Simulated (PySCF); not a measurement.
## NMR problem set

PySCF calculation with GIAO PBE0/pcSseg-1 shieldings and GFN2-xTB geometry; equivalent nuclei averaged, non-relativistic Hamiltonian, gas phase, one computed conformer.

δ = σ(ref) − σ, references computed at the same level: ¹H (σ = 31.72 ppm), ¹³C (σ = 186.93 ppm) against TMS. Splittings of carbon signals by F and P are missing where no couplings were computed. Where no couplings were computed, multiplicities follow the n + 1 count of equivalent neighbours, and m marks all less simple cases (inequivalent or close neighbours, rings, F or P nearby). Shifts are as computed. Against solution values, carbons near 30 ppm lie about +3 ppm off and those near 130 ppm about +5 ppm. Of 1211 compounds with measured shifts, 218 miss one by over three times the rms of a fit or turn the order of signals round; such compounds aren't used in these exercises.

Problem. C₇H₉NO. ¹H NMR (600 MHz, computed): δ 8.85 (d, 1H), 8.74 (s, 1H), 8.17 (d, 1H), 7.46 (m, 1H), 4.62 (s, 2H), 3.75 (s, 3H). ¹³C{¹H} NMR (computed): δ 154.2 (CH), 152.0 (CH), 140.1 (C), 139.7 (CH), 128.4 (CH), 76.4 (CH2), 61.5 (CH3). Identify the compound.

Solution. SMILES C1=CC=C(COC)C=N1. Rings plus π bonds: 4 (1 ring in the answer). 7 carbon signals for 7 carbons: no two carbons are equivalent. Carbon types of the structure: 1 × C, 4 × CH, 1 × CH2, 1 × CH3, which accounts for all hydrogens. δC 154.2, 152.0: aromatic CH next to a ring nitrogen; the adjacent pyridine-type nitrogen withdraws density from it. δC 139.7, 128.4: aromatic CH; the aromatic region. δC 76.4: sp3 CH2 bonded to O, on an aromatic ring; pulled downfield by the heteroatom. δC 61.5: methyl carbon bonded to O; pulled downfield by the heteroatom.

The shifts were computed for this structure.

Problem. C₆H₆FNO₂. ¹H NMR (400 MHz, computed): δ 6.81 (m, 1H), 5.00 (s, 2H), 2.14 (d, 3H). ¹³C{¹H} NMR (computed): δ 167.1 (C), 158.1 (C), 131.6 (CH), 119.4 (C), 49.2 (CH2), 14.0 (CH3). What is it?

Solution. `C(=C/C)(/F)C(=O)OCC#N`. The formula gives 4 degrees of unsaturation (no ring in the answer). 6 carbon signals for 6 carbons: no two carbons are equivalent. Carbon types of the structure: 3 × C, 1 × CH, 1 × CH2, 1 × CH3, which accounts for all hydrogens. δC 167.1: ester carbonyl carbon; it is a carbonyl in resonance with an O or N lone pair, the region of acids, esters and amides. δC 158.1: α carbon of a C=C–C=O unit; as expected for a trigonal carbon in a double bond. δC 131.6: β carbon of a C=C–C=O unit; conjugation with the carbonyl draws π density from the β position. δC 119.4: nitrile carbon; C≡N carbons fall here, among the sp2 signals but without a proton.

The data come from this structure; uniqueness wasn't tested.

Timing: of two timed runs behind this (PBE0/pcSseg-1 NMR shielding; inputs of 16 to 18 atoms), the shorter needed 28 s of wall time and the longer 50 s, on one thread of Arm Neoverse N1 (where recorded). Some hosts were shared with other jobs.
